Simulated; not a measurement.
Reaction (redistribution): `[SiH3]B(Cl)Cl` + `FC(F)(F)C[O][GaH2]` → `FC(F)(F)COB(Cl)Cl` + `[SiH3][GaH2]`

Computed with an electronic-structure code on PBE0-D4/def2-TZVP structures; ΔE is electronic, products minus reactants. CCSD(T)/CBS adds triple-zeta CCSD(T) − MP2 to the extrapolated MP2 energy (def2 sets, frozen cores). DFT in def2-TZVPP. B3LYP here is the variant with VWN-RPA as its local correlation; programs differ in this. HSE06 is defined as in plane-wave codes. For Ga outer-core shells are correlated without core-valence functions, which leaves a few kJ/mol of doubt a bond. Scalar relativity is left out up to krypton. One conformer a species, not always the lowest.

```tsv
level	ΔE (kJ/mol)	difference from CCSD(T)/CBS
LDA (SPW92)	-88.9	-12.7
PBE-D4	-80.1	-3.9
revPBE-D4	-78.0	-1.8
BLYP-D4	-74.8	1.4
r2SCAN-D4	-80.4	-4.2
B97M-V	-86.6	-10.4
B3LYP-D4	-80.3	-4.1
r2SCANh-D4	-82.6	-6.4
r2SCAN0-D4	-85.4	-9.2
BHLYP-D4	-83.9	-7.7
ωB97X-V	-78.7	-2.5
B2PLYP	-77.7	-1.5
PBE-QIDH	-82.8	-6.6
PBE	-80.2	-4.0
revPBE	-77.6	-1.4
BLYP	-75.8	0.4
r2SCAN	-79.9	-3.7
PBE0	-85.7	-9.5
B3LYP	-81.1	-4.9
r2SCANh	-82.1	-5.9
r2SCAN0	-85.0	-8.8
HSE06	-85.7	-9.5
BHLYP	-85.0	-8.8
CAM-B3LYP	-82.3	-6.1
LC-ωPBE	-82.5	-6.3
RPA@PBE/def2-TZVPP	-73.7	2.5
HF/def2-SVP	-94.1	-17.9
MP2/def2-SVP	-86.1	-9.9
CCSD(T)/def2-SVP	-85.1	-8.9
HF/def2-TZVPP	-84.4	-8.2
MP2/def2-TZVPP	-75.7	0.5
SCS-MP2/def2-TZVPP	-74.0	2.2
CCSD/def2-TZVPP	-79.7	-3.5
CCSD(T)/def2-TZVPP	-77.7	-1.5
HF/def2-QZVPP	-83.8	-7.6
MP2/def2-QZVPP	-74.7	1.5
SCS-MP2/def2-QZVPP	-72.9	3.3
HF/CBS(def2)	-83.7	-7.5
MP2/CBS(def2)	-74.3	1.9
CCSD/CBS(def2)	-78.2	-2.0
CCSD(T)/CBS	-76.2	0
```

Largest T1 diagnostic among the species: 0.014.

At CCSD(T), def2-SVP lies −8.9 kJ/mol from the extrapolated value and def2-TZVPP −1.5 kJ/mol. From BLYP to BHLYP (50 % exact exchange), in def2-TZVPP and without D4, ΔE moves by −9.2 kJ/mol.

CCSD(T)/CBS has its own doubt, a few kJ/mol and more with outer-core shells, so smaller differences from it don't rank the levels.

Wall-clock times of runs on species here (7 to 11 atoms): BLYP-D4/def2-TZVPP single point (4 runs), 1 to 11 s each on 2 to 4 threads, plus one NVIDIA H100 GPU for one of the runs; PBE0-D4/def2-TZVP vibrational analysis (4 runs), 41 s to 4.6 min each on 2 to 4 threads, plus one NVIDIA H100 GPU for one of the runs. They ran on various AMD EPYC and Arm Neoverse processors (where recorded). Some hosts and some GPUs were shared, and the program was a development build.
